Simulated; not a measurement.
Results of a calculation; reference values are marked as such.
Species: the copper ion Cu10+. Configuration: [Ne] 3s2 3p5.5 3d1 4p0.5 (fractional occupations, a model configuration). Level of theory: Dirac Kohn-Sham, exchange-only LDA, spin-unpolarised, spherical densities, finite nucleus; open shells are shared between the two j in proportion to 2j + 1; Fermi nuclear charge, rms radius 3.8823 fm (a radial shooting solver on a logarithmic mesh with Libxc functionals).

Radial electron density D(r) = 4 pi r^2 rho(r):

```
   r/bohr * D(r) (the largest magnitude, 39.4, reaches the edge; | marks zero)
 0.001967 |*
 0.002521 | *
 0.003256 |  *
 0.004173 |   *
  0.00539 |      *
 0.006908 |         *
 0.008923 |              *
  0.01143 |                    *
  0.01477 |                            *
  0.01893 |                                    *
  0.02445 |                                           *
  0.03158 |                                                *
  0.04047 |                                                *
  0.05228 |                                            *
    0.067 |                                        *
  0.08654 |                                        *
   0.1109 |                                              *
   0.1433 |                                                      *
   0.1836 |                                                      *
   0.2371 |                                        *
   0.3039 |                        *
   0.3925 |                  *
    0.503 |                      *
   0.6498 |                    *
   0.8327 |           *
    1.076 |   *
    1.378 |*
     1.78 *
    2.282 *
    2.947 *
    3.777 *
```

D(r) has 3 maxima, at r = 0.0365, 0.162, 0.554 bohr, and minima at 0.0774, 0.383 bohr, inside which lie 2.09, 10.51 electrons.

Run time: the calculation behind this needed 0.11 s of wall time on one thread (processor not recorded).
